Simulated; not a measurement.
The gradient vanishes at this geometry of [BH3]+ (point group C2v).

```xyz
4

B      0.0857    -0.1129     0.1877
H     -0.9722     0.1212    -0.5266
H      0.5198    -0.6865     1.1408
H      0.3668     0.6783    -0.8018
```
Charge +1, spin multiplicity 2.

Problem. A frequency calculation with PBE/cc-pVDZ, unrestricted follows. What does it show?

Solution. Minimum. Modes (cm⁻¹): 462, 840, 991, 1828, 2197, 2800. No other multiplicity that converged ends lower. At this point <S²> = 0.75.
